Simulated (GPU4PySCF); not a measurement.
C6HCuF6O3, SMILES [O+]#[C-]->[Cu]1[O]C(=CC(=[O]->1)C(F)(F)F)C(F)(F)F, multiplicity 1.

Coordinates come from a B3LYP-D3(BJ)/def2-TZVP optimisation. The spin state was assumed, not searched. The isomer is the one that the SMILES or the coordinates give; other isomers of the formula were not compared. One conformer was computed; it need not be the lowest.

Calculation: TDDFT-PBE/def2-SVPD run with GPU4PySCF.

Vertical excitations. Isolated molecule, no solvent.

Computed lowest excited states:
```json
[
 {"state": "S1", "energy (eV)": "2.98", "λ (nm)": "416", "f": "0.000", "main pairs": "HOMO→LUMO 100 %"},
 {"state": "S2", "energy (eV)": "3.07", "λ (nm)": "403", "f": "0.000", "main pairs": "HOMO→LUMO+1 100 %"},
 {"state": "S3", "energy (eV)": "3.46", "λ (nm)": "358", "f": "0.005", "main pairs": "HOMO−1→LUMO+1 83 %, HOMO→LUMO+2 16 %"},
 {"state": "S4", "energy (eV)": "3.65", "λ (nm)": "340", "f": "0.000", "main pairs": "HOMO−2→LUMO 99 %"},
 {"state": "S5", "energy (eV)": "3.78", "λ (nm)": "328", "f": "0.000", "main pairs": "HOMO−1→LUMO+2 99 %"},
 {"state": "S6", "energy (eV)": "3.91", "λ (nm)": "317", "f": "0.008", "main pairs": "HOMO−2→LUMO+1 99 %"},
 {"state": "S7", "energy (eV)": "3.95", "λ (nm)": "314", "f": "0.118", "main pairs": "HOMO→LUMO+2 71 %, HOMO−1→LUMO+1 13 %"},
 {"state": "S8", "energy (eV)": "4.04", "λ (nm)": "307", "f": "0.000", "main pairs": "HOMO−3→LUMO 100 %"},
 {"state": "S9", "energy (eV)": "4.20", "λ (nm)": "295", "f": "0.051", "main pairs": "HOMO−1→LUMO 52 %, HOMO−4→LUMO+1 29 %, HOMO−5→LUMO 17 %"},
 {"state": "S10", "energy (eV)": "4.24", "λ (nm)": "292", "f": "0.001", "main pairs": "HOMO−2→LUMO+2 96 %"},
 {"state": "S11", "energy (eV)": "4.26", "λ (nm)": "291", "f": "0.006", "main pairs": "HOMO−3→LUMO+1 97 %"},
 {"state": "S12", "energy (eV)": "4.34", "λ (nm)": "286", "f": "0.096", "main pairs": "HOMO−4→LUMO 95 %"},
 {"state": "T1", "energy (eV)": "2.76", "λ (nm)": "449", "f": "0", "main pairs": "HOMO→LUMO 100 %"},
 {"state": "T2", "energy (eV)": "2.86", "λ (nm)": "433", "f": "0", "main pairs": "HOMO−1→LUMO 100 %"},
 {"state": "T3", "energy (eV)": "2.96", "λ (nm)": "419", "f": "0", "main pairs": "HOMO→LUMO+1 99 %"},
 {"state": "T4", "energy (eV)": "3.15", "λ (nm)": "394", "f": "0", "main pairs": "HOMO→LUMO+2 96 %"}
]
```
Triplets are in the Tamm–Dancoff approximation, which puts them higher than full response would, so one can lie above its singlet here.
